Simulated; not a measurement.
`N[B]([SiH3])[GaH2]` and `BCB(N)[SiH3]` differ in one atom or group.

PBE0-D4/def2-TZVP geometries, multiplicity 1. Each molecule was computed in one conformer, which needn't be the lowest.

Scalar relativity is left out up to krypton.

```
                                                                                  property  `N[B]([SiH3])[GaH2]`
                                                      HOMO–LUMO gap (PBE0/def2-TZVPP) / eV                  4.61
                                            size of the dipole moment (PBE/def2-TZVPP) / D                  2.77
ideal-gas entropy at 298 K and 1 bar (rigid rotor, harmonic PBE0-D4/def2-TZVP) / J/(mol·K)                   374
                                        size of the dipole moment (ωB97M-V/def2-TZVPP) / D                  2.70
                                                     HOMO energy (ωB97M-V/def2-TZVPP) / eV                 -8.82
                                                         HOMO energy (PBE/def2-TZVPP) / eV                 -5.71
```

Q: Give the same properties after the change, and the shifts. (Best estimate.)

A: The calculation gave: 
```tsv
property	`BCB(N)[SiH3]`	shift
HOMO–LUMO gap (PBE0/def2-TZVPP) / eV	6.30	1.69
size of the dipole moment (PBE/def2-TZVPP) / D	2.34	-0.43
ideal-gas entropy at 298 K and 1 bar (rigid rotor, harmonic PBE0-D4/def2-TZVP) / J/(mol·K)	369	-5
size of the dipole moment (ωB97M-V/def2-TZVPP) / D	2.26	-0.44
HOMO energy (ωB97M-V/def2-TZVPP) / eV	-9.86	-1.04
HOMO energy (PBE/def2-TZVPP) / eV	-6.55	-0.84
```

With PBE0 the HOMO falls by 0.95 eV and the LUMO rises by 0.74 eV, so the gap widens by about 1.69 eV. PBE moves the HOMO by -0.84 eV and ωB97M-V by -1.04 eV. The zero-point energy changes by 92.0 kJ/mol with +9 modes. Dipoles are sizes alone; their direction can turn. Modes under 60 cm⁻¹, often nearly free rotors, make the harmonic entropy too high.

Positive LUMOs are unbound, so they and the gaps depend on the basis.

Wall times of runs on species here (11 to 14 atoms): PBE0-D4/def2-TZVPP single point (2 runs), 2.4 to 2.6 s each; B97M-V/def2-TZVPP single point (2 runs), 6 to 7.5 s each; wB97M-V/def2-TZVPP single point (2 runs), 8 to 10 s each; PBE0-D4/def2-TZVP relaxation (2 runs), 31 to 70 s each; PBE0-D4/def2-TZVP vibrational analysis (2 runs), 1.9 to 2.3 min each. They ran on 4 threads of Arm Neoverse V2 or Intel Xeon Platinum 8581C. The hosts were shared, so the times are rough. The program was a development build.
